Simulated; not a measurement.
A set of 12 reactions (ligand exchange), with CCSD(T)/CBS values in kJ/mol:

```
                                                                                reaction      ΔE
                  `C=[N][Al]([SiH3])[SiH3]` + `CSCS` → `CSCS[SiH3]` + `C=[N][AlH][SiH3]`   -46.9
              `[SiH3][O][Ge][O][SiH3]` + `OB(S)S` → `[SiH3]OB(S)S` + `[OH][Ge][O][SiH3]`     8.6
                                      `B[SiH](N)P` + `N[SiH3]` → `[SiH3]NP` + `B[SiH2]N`    51.7
                    `C[SiH2]C1[SiH2][SiH2]1` + H₂Te → `C[SiH2][TeH]` + `C1[SiH2][SiH2]1`   -79.7
                                `F[CH2][GaH][SnH3]` + H₂S → `F[CH2][GaH][SH]` + `[SnH4]`   -45.9
                `N[Si]([SiH3])(Cl)O[SiH3]` + `C=CS` → `C=CS[SiH3]` + `N[SiH](Cl)O[SiH3]`   -62.0
                                            `C[Si](O)(F)Cl` + H–F → `C[Si](O)(F)F` + HCl   -50.3
          `C[SiH]([SiH3])[NH][AlH2]` + `[AsH3]` → `C[SiH]([SiH3])[AsH2]` + `[NH2][AlH2]`    15.8
                           `N/C(O)=[N]\[AlH2]` + `OB1CC1` → `[AlH2][O]B1CC1` + `N=C(N)O`   -35.4
                                              `C=CB(C)[SiH3]` + HCl → `C=CB(C)Cl` + SiH₄  -124.0
`NC(O)(F)O[SiH3]` + `[CH3][Al]([OH])[SiH3]` → `[CH3][Al]([SiH3])[O][SiH3]` + `NC(O)(O)F`   -26.8
                          `[SiH3]C[NH][AlH][SH]` + `C=N` → `C=[N][AlH][SH]` + `NC[SiH3]`    20.9
```

Computed with an electronic-structure code on PBE0-D4/def2-TZVP structures; ΔE is electronic, products minus reactants. CBS: MP2 limit from def2 TZ/QZ plus the TZ coupled-cluster correction, frozen cores. This one scheme is used for every species. Functionals use def2-TZVPP. B3LYP here is the variant with VWN-RPA as its local correlation; programs differ in this. Elements past krypton have def2 core potentials. For As, Ga, Ge, Sn, Te outer-core shells are correlated without core-valence functions, which leaves a few kJ/mol of doubt a bond. Scalar relativity is left out up to krypton. Each species was taken in one conformer, which may not be the lowest. Close contacts that the SMILES don't draw, and that count in the energies: H···Si 1.62 Å in `C[SiH2]C1[SiH2][SiH2]1`.

Task: Give the mean, mean absolute and largest difference (level minus CCSD(T)/CBS, kJ/mol) for: PBE0-D4, B3LYP-D4, ωB97X-V, PBE, r2SCAN, PBE0, B3LYP, HF/def2-TZVPP, MP2/def2-TZVPP, CCSD/def2-TZVPP, CCSD(T)/def2-TZVPP, HF/def2-QZVPP, SCS-MP2/def2-QZVPP, MP2/CBS(def2). (Best estimate.)

Result: The calculation gave: 
```
             level   mean  mean absolute  largest
           PBE0-D4    3.3            6.3     20.5
          B3LYP-D4    0.2            2.9      6.5
           ωB97X-V   -1.6            3.5     -9.3
               PBE    4.6            9.1     31.1
            r2SCAN    0.1            5.8     20.7
              PBE0    1.6            6.8     18.5
             B3LYP   -2.4            5.4    -10.9
     HF/def2-TZVPP  -13.1           16.0    -69.0
    MP2/def2-TZVPP   -1.7            3.6     -8.8
   CCSD/def2-TZVPP   -1.1            4.0    -13.9
CCSD(T)/def2-TZVPP    0.7            3.0      8.1
     HF/def2-QZVPP  -13.3           16.5    -70.4
SCS-MP2/def2-QZVPP   -4.1            4.8    -14.8
     MP2/CBS(def2)   -2.4            5.0    -12.1
```

The largest T1 diagnostic in the set is 0.016, for `C=[N][Al]([SiH3])[SiH3]` (customary mark 0.02).

CCSD(T)/CBS is a level of theory with its own doubt, and the functionals carry their triple-zeta basis error, so these figures describe this set and don't rank the functionals.

Wall-clock times of runs on species here (2 to 15 atoms): PBE0-D4/def2-TZVPP single point (47 runs), 0.15 to 7.5 s each on 2 to 4 threads, plus one NVIDIA H100 GPU for 5 of the runs; B3LYP-D4/def2-TZVPP single point (47 runs), 0.25 to 11 s each on 2 to 4 threads, plus one NVIDIA H100 GPU for 5 of the runs; CCSD(T)/def2-QZVPP single point (12 runs), 0.75 s to 5.6 min each on 2 to 4 threads, plus one NVIDIA H100 GPU for 2 of the runs; MP2/def2-QZVPP single point (35 runs), 3.6 to 46 s each on 2 to 4 threads, plus one NVIDIA H100 GPU for 6 of the runs; CCSD(T)/def2-TZVPP single point (47 runs), 0.25 s to 9.5 min each on 2 to 4 threads, plus one NVIDIA H100 GPU for 7 of the runs; PBE0-D4/def2-TZVP vibrational analysis (35 runs), 1.2 s to 5.2 min each on 2 to 4 threads, plus one NVIDIA H100 GPU for 2 of the runs. They ran on various AMD EPYC, Arm Neoverse and Intel Xeon processors (where recorded). Some hosts and some GPUs were shared, so the times are rough. The program was a development build.
